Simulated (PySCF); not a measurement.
Bromine oxoborane, BBrO.
Structure used (PBE0-D3(BJ)/def2-SVP), in Å, numbered top down from 1:
```xyz
3
BBrO angstrom
O     -1.4133    0.0586   -0.0011
B     -0.2087    0.0681   -0.0130
Br     1.6286    0.0814   -0.0309
```

The closed-shell ground state was solved at several levels (PySCF, density fitting, gas phase). The calculation is non-relativistic and has no spin–orbit coupling, an omission that weighs most on bromine.

```
          level  basis functions  total energy (Eh)  HOMO (eV)  LUMO (eV)  gap (eV)  dipole (D)
B3LYP/def2-SVPD               84         -2673.9561      -9.40      -1.04      8.36        3.04
  PBE0/pcSseg-2              135         -2673.9750      -9.63      -0.45      9.18        2.99
  PBE0/pcSseg-1               75         -2673.6086      -9.65      -0.10      9.55        2.83
```

(1) Estimate the row for B3LYP/pcJ-1 (pcSseg-1 on Br), a basis of 95 functions; the other rows only guide the guess.

(2) Over all these levels, which gives the widest orbital gap and which the narrowest?

(3) How far do the dipole and the HOMO energy spread over the levels?

Results:

(1) Total energy -2674.0706 Eh, HOMO -9.34 eV, LUMO -0.32 eV, gap 9.02 eV, dipole 2.88 D.

(2) PBE0/pcSseg-1 (global hybrid, 25 % exact exchange) has the widest, 9.55 eV, and B3LYP/def2-SVPD (global hybrid, 20 % exact exchange) the narrowest, 8.36 eV. Functional and basis both differ between the two, so the spread mixes both effects.

(3) The dipole runs from 2.83 to 3.04 D (mean 2.94 D) and the HOMO from -9.65 to -9.34 eV.

Run times: 4 timed runs behind this (inputs of 3 atoms) took 2.5 to 9.2 s of wall time each, on one thread of AMD EPYC 7R43 (where recorded). Of these: PBE0/pcSseg-1 NMR shielding, 4.2 s; PBE0/pcSseg-2 NMR shielding, 4.4 s; TDDFT B3LYP/def2-SVPD, 9.2 s. This isn't a like-for-like benchmark. Some hosts were shared, so the times are rough.
